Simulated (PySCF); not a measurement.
Electron correlation in Th⁶²⁺ (thorium, charge +62)

Starting occupation: [Ar] 3d10. Calculation: PySCF 2.14, in an uncontracted even-tempered set (17 s from 7 bohr⁻², ratio 2.6; 15 p from 9.1 bohr⁻², ratio 2.6; 10 d from 9.1 bohr⁻², ratio 2.6; 5 f from 9.3 bohr⁻², ratio 2.8); X2C-1e with screened-nucleus spin-orbit coupling, Gaussian nucleus. Frozen: [Ar]; 10 electrons correlated; the 96 highest virtual spinors left out.

MP2 pair energies summed by pair of shells (mhartree):

| pair | energy | share (%) |
| --- | --- | --- |
| 3d3/2-3d5/2 | -190.98 | 49.6 |
| 3d5/2-3d5/2 | -135.49 | 35.2 |
| 3d3/2-3d3/2 | -58.74 | 15.2 |

Total MP2 correlation energy: -385.20 mhartree.

The virtual space was cut to 70 spinors, which keep -380.72 of the -385.20 mhartree of MP2 correlation.

```
  level  correlation energy (mhartree)
   CCSD                        -377.94
    (T)                          -0.09
CCSD(T)                        -378.03
```

Diagnostics: T1 = 3.1e-05, largest double amplitude 0.003.

Question: Is a single reference adequate?

Answer: Yes: T1 lies below 0.03 and no double amplitude reaches 0.07.

At this charge the one-electron X2C treatment keeps the bare 1/r₁₂, with no two-electron picture change or Breit term. The effect here is smaller than on the frozen 1s shell.

Cost: of two timed runs behind this, the shorter needed 4.4 s of wall time and the longer 64 s, on one thread of Arm Neoverse V2. The hosts were shared with other jobs. Work shared with other runs, such as the integrals, isn't counted.
